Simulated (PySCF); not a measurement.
**Working out the ionisation energy of Ne+**

Ne+ [He] 2s2 2p5 (2P) → Ne(2+) [He] 2s2 2p4 (3P). Calculation: PySCF 2.14, in dyall-av3z (15s9p3d2f, 71 functions); no relativity, point nucleus. Frozen: 1s2; the 14 highest virtual orbitals dropped. Energies in hartree (1 hartree = 27.21139 eV):

| part | Ne+ (lower) | Ne(2+) (upper) |
| --- | --- | --- |
| UHF | -127.824226 | -126.380990 |
| CCSD correlation | -0.219954 | -0.166664 |
| (T) | -0.002984 | -0.001714 |

**Question.** What does Hartree-Fock give?

**Answer.** (-126.380990) − (-127.824226) = 1.443236 hartree = 39.272 eV.

**Question.** What do CCSD and CCSD(T) give?

**Answer.** The CCSD correlation energies differ by 0.053290 hartree = 1.450 eV and the triples by 0.001270 hartree = 0.035 eV, so CCSD gives 40.722 eV and CCSD(T) 40.757 eV.

A first-order spin-orbit estimate adds -0.005 eV to CCSD(T) (valence), giving 40.752 eV against 40.963 eV (measured; NIST Atomic Spectra Database, ionization energies).

What remains against the reference includes basis incompleteness, the frozen core and higher excitations.
